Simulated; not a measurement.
# Nudged elastic band run: H7PSn

The input (input.yaml):

```yaml
crystal:
  periodic: [false, false, false]
  atoms:
    - { symbol: Sn, position_ang: [0.496475, -0.09144, -0.203716] }
    - { symbol: H, position_ang: [0.810787, -0.222109, 1.466084] }
    - { symbol: H, position_ang: [1.951168, 0.199898, -1.042674] }
    - { symbol: H, position_ang: [-0.587184, 1.195983, -0.4709] }
    - { symbol: H, position_ang: [-0.198316, -1.542961, -0.76462] }
    - { symbol: P, position_ang: [-3.373317, 0.234957, 1.538298] }
    - { symbol: H, position_ang: [-2.900539, -0.649416, 0.537763] }
    - { symbol: H, position_ang: [-3.792017, -0.808766, 2.400782] }
    - { symbol: H, position_ang: [-2.107556, 0.371754, 2.159184] }
basis:
  gaussian: { orbitals: def2-SVP }
hamiltonian:
  xc: { name: BHLYP }
  dispersion: d4
neb:
  order_check: false
  images: 2
  f_tol: 0.05
  max_iterations: 60
  climbing: false
  final_atoms:
    - { symbol: Sn, position_ang: [-0.59314653, -0.15455296, -0.62958975] }
    - { symbol: H, position_ang: [0.18828813, 0.22753283, 3.33838087] }
    - { symbol: H, position_ang: [0.86812598, 0.03304391, 0.22928566] }
    - { symbol: H, position_ang: [-0.71911853, 1.0709107, -1.81021341] }
    - { symbol: H, position_ang: [-0.60640992, -1.68122466, -1.39486756] }
    - { symbol: P, position_ang: [-2.51227977, 0.11522786, 0.98809763] }
    - { symbol: H, position_ang: [-3.49064317, -0.3089685, 0.05402258] }
    - { symbol: H, position_ang: [-2.34832616, -1.17420304, 1.55361116] }
    - { symbol: H, position_ang: [-0.48698904, 0.56013387, 3.29147383] }
  initial_path:
    images:
      - { positions_ang: [[0.496475, -0.09144, -0.203716], [0.810787, -0.222109, 1.466084], [1.951168, 0.199898, -1.042674], [-0.587184, 1.195983, -0.4709], [-0.198316, -1.542961, -0.76462], [-3.373317, 0.234957, 1.538298], [-2.900539, -0.649416, 0.537763], [-3.792017, -0.808766, 2.400782], [-2.107556, 0.371754, 2.159184]] }
      - { positions_ang: [[0.16217183, -0.02135971, -0.07137858], [0.27453987, -0.07063537, 1.8785223], [1.7387557, 0.08863013, -0.74320678], [-0.75719976, 1.35020213, -0.53980358], [-0.60807806, -1.45572906, -0.64558688], [-2.87060995, 0.06703292, 1.09892589], [-3.2207568, -0.82099762, 0.23020184], [-3.03552385, -0.56943684, 2.28766194], [-1.38379798, 0.12019343, 2.12486485]] }
      - { positions_ang: [[-0.20103534, -0.04239737, -0.2133365], [0.06704024, 0.07924524, 2.50262126], [1.37774169, 0.0330121, -0.31922022], [-0.80117793, 1.30851136, -0.98624138], [-0.74410937, -1.50181695, -0.85566941], [-2.58359754, 0.0271232, 0.91552577], [-3.41745819, -0.70751512, 0.06895503], [-2.55429357, -0.69124919, 2.00527166], [-0.843609, 0.18298672, 2.50229479]] }
      - { positions_ang: [[-0.59314653, -0.15455296, -0.62958975], [0.18828813, 0.22753283, 3.33838087], [0.86812598, 0.03304391, 0.22928566], [-0.71911853, 1.0709107, -1.81021341], [-0.60640992, -1.68122466, -1.39486756], [-2.51227977, 0.11522786, 0.98809763], [-3.49064317, -0.3089685, 0.05402258], [-2.34832616, -1.17420304, 1.55361116], [-0.48698904, 0.56013387, 3.29147383]] }
```

Run as:

```bash
$ dft run input.yaml --threads 1 --pin off --max-ram 2048MiB --backend cpu --events-out ev --progress --plain --runs-dir out
```

Output, in part (warnings, iteration lines, the closing report on the highest movable image, with atoms numbered from 0):

```
NEB end point (image 0): max|allowed force component| = 8.385e-3 eV/Å (the criterion of neb.relax_end_points is 1.000e-2)
NEB end point (image 3): max|allowed force component| = 2.534e-2 eV/Å (the criterion of neb.relax_end_points is 1.000e-2)
NEB iter   1: max|band force component| = 5.135e0 eV/Å  barrier→ = 3.2896 eV  barrier← = 3.3234 eV  Δτ_max = 0.2000 Å  (88 SCF iters)
NEB iter   2: max|band force component| = 4.087e0 eV/Å  barrier→ = 1.9783 eV  barrier← = 2.0121 eV  Δτ_max = 0.2000 Å  (52 SCF iters)
NEB iter   3: max|band force component| = 1.913e0 eV/Å  barrier→ = 1.2044 eV  barrier← = 1.2382 eV  Δτ_max = 0.1938 Å  (49 SCF iters)
NEB iter   4: max|band force component| = 1.393e0 eV/Å  barrier→ = 0.7954 eV  barrier← = 0.8292 eV  Δτ_max = 0.0961 Å  (50 SCF iters)
NEB iter   5: max|band force component| = 6.444e-1 eV/Å  barrier→ = 0.7301 eV  barrier← = 0.7640 eV  Δτ_max = 0.1231 Å  (46 SCF iters)
NEB iter   6: max|band force component| = 2.130e-1 eV/Å  barrier→ = 0.7399 eV  barrier← = 0.7737 eV  Δτ_max = 0.1992 Å  (45 SCF iters)
NEB iter   7: max|band force component| = 2.526e-1 eV/Å  barrier→ = 0.7622 eV  barrier← = 0.7961 eV  Δτ_max = 0.1000 Å  (49 SCF iters)
NEB iter   8: max|band force component| = 2.565e-1 eV/Å  barrier→ = 0.7243 eV  barrier← = 0.7581 eV  Δτ_max = 0.0501 Å  (42 SCF iters)
NEB iter   9: max|band force component| = 1.920e-1 eV/Å  barrier→ = 0.6967 eV  barrier← = 0.7305 eV  Δτ_max = 0.0501 Å  (43 SCF iters)
NEB iter  10: max|band force component| = 2.445e-1 eV/Å  barrier→ = 0.6622 eV  barrier← = 0.6960 eV  Δτ_max = 0.0501 Å  (43 SCF iters)
NEB iter  11: max|band force component| = 2.748e-1 eV/Å  barrier→ = 0.6252 eV  barrier← = 0.6590 eV  Δτ_max = 0.0500 Å  (43 SCF iters)
NEB iter  12: max|band force component| = 2.839e-1 eV/Å  barrier→ = 0.5861 eV  barrier← = 0.6199 eV  Δτ_max = 0.1000 Å  (42 SCF iters)
NEB iter  13: max|band force component| = 2.813e-1 eV/Å  barrier→ = 0.4865 eV  barrier← = 0.5203 eV  Δτ_max = 0.2000 Å  (43 SCF iters)
NEB iter  14: max|band force component| = 3.039e-1 eV/Å  barrier→ = 0.2702 eV  barrier← = 0.3040 eV  Δτ_max = 0.0667 Å  (45 SCF iters)
NEB iter  15: max|band force component| = 3.191e-1 eV/Å  barrier→ = 0.2352 eV  barrier← = 0.2690 eV  Δτ_max = 0.0333 Å  (42 SCF iters)
NEB iter  16: max|band force component| = 3.160e-1 eV/Å  barrier→ = 0.2252 eV  barrier← = 0.2590 eV  Δτ_max = 0.0334 Å  (42 SCF iters)
NEB iter  17: max|band force component| = 2.719e-1 eV/Å  barrier→ = 0.2157 eV  barrier← = 0.2495 eV  Δτ_max = 0.0333 Å  (42 SCF iters)
NEB iter  18: max|band force component| = 2.064e-1 eV/Å  barrier→ = 0.2047 eV  barrier← = 0.2386 eV  Δτ_max = 0.0333 Å  (43 SCF iters)
NEB iter  19: max|band force component| = 1.246e-1 eV/Å  barrier→ = 0.1877 eV  barrier← = 0.2215 eV  Δτ_max = 0.0333 Å  (42 SCF iters)
NEB iter  20: max|band force component| = 1.145e-1 eV/Å  barrier→ = 0.1740 eV  barrier← = 0.2078 eV  Δτ_max = 0.0333 Å  (42 SCF iters)
NEB iter  21: max|band force component| = 7.913e-2 eV/Å  barrier→ = 0.1631 eV  barrier← = 0.1969 eV  Δτ_max = 0.0333 Å  (42 SCF iters)
NEB iter  22: max|band force component| = 8.478e-2 eV/Å  barrier→ = 0.1537 eV  barrier← = 0.1875 eV  Δτ_max = 0.0333 Å  (41 SCF iters)
NEB iter  23: max|band force component| = 1.334e-1 eV/Å  barrier→ = 0.1446 eV  barrier← = 0.1785 eV  Δτ_max = 0.0166 Å  (41 SCF iters)
NEB iter  24: max|band force component| = 1.380e-1 eV/Å  barrier→ = 0.1397 eV  barrier← = 0.1735 eV  Δτ_max = 0.0083 Å  (41 SCF iters)
NEB iter  25: max|band force component| = 1.294e-1 eV/Å  barrier→ = 0.1374 eV  barrier← = 0.1712 eV  Δτ_max = 0.0083 Å  (39 SCF iters)
NEB iter  26: max|band force component| = 1.032e-1 eV/Å  barrier→ = 0.1348 eV  barrier← = 0.1686 eV  Δτ_max = 0.0083 Å  (39 SCF iters)
NEB iter  27: max|band force component| = 6.032e-2 eV/Å  barrier→ = 0.1322 eV  barrier← = 0.1660 eV  Δτ_max = 0.0083 Å  (39 SCF iters)
NEB iter  28: max|band force component| = 2.732e-2 eV/Å  barrier→ = 0.1296 eV  barrier← = 0.1635 eV  Δτ_max = 0.0000 Å  (81 SCF iters)
Total energy: -15227.68904827 eV, -559.6072508255 hartree
Atom 0 at    -0.498398    -0.338248    -0.217082 Å, force    -0.168753    -0.042006    -0.035967 eV/Å
Atom 1 at     0.073070     1.269979     2.135783 Å, force     0.015307     0.177341     0.182359 eV/Å
Atom 2 at     1.023293    -0.830158     0.391280 Å, force    -0.170546    -0.007825     0.158122 eV/Å
Atom 3 at    -0.329902     1.276464    -0.757619 Å, force    -0.080926    -0.066802     0.029132 eV/Å
Atom 4 at    -0.886765    -1.355867    -1.522736 Å, force     0.010351    -0.054797    -0.182464 eV/Å
Atom 5 at    -2.452466    -0.440637     1.430775 Å, force     0.164617    -0.027210    -0.124107 eV/Å
Atom 6 at    -3.408271    -0.231704     0.406865 Å, force    -0.039756    -0.063670    -0.039571 eV/Å
Atom 7 at    -2.570647    -1.851139     1.414449 Å, force    -0.019337    -0.047900    -0.072756 eV/Å
Atom 8 at    -0.650413     1.189210     2.338485 Å, force     0.289042     0.132869     0.085253 eV/Å
Dipole moment:    -0.004130    -0.076675    -0.085458 e Å
```

The run converged. No image climbed, so the highest image needn't sit at the top of the path. A band with more images between the same ends climbed to 3.06 eV, so this one has probably stepped over the top. So few images can step over the top or miss a turn of the path. The orbitals stay closed-shell, which can raise the energy where a bond breaks towards radicals; this wasn't checked here.

Final band (atoms are numbered from 1 in the order of the input):

```csv
image,path coordinate (Å),energy (eV),Sn1–H2 (Å),P6–H9 (Å),Sn1–P6 (Å)
0,0.00,0.000,1.70,1.42,4.26
1,2.70,0.097,1.71,1.42,3.97
2,5.40,0.130,2.91,2.59,2.56
3,8.09,-0.034,4.06,3.10,2.52
```

Time of the run: 92 s on 1 thread of Intel(R) Xeon(R) 6975P-C (Granite Rapids), with other jobs on the host, peak memory 0.18 GiB.
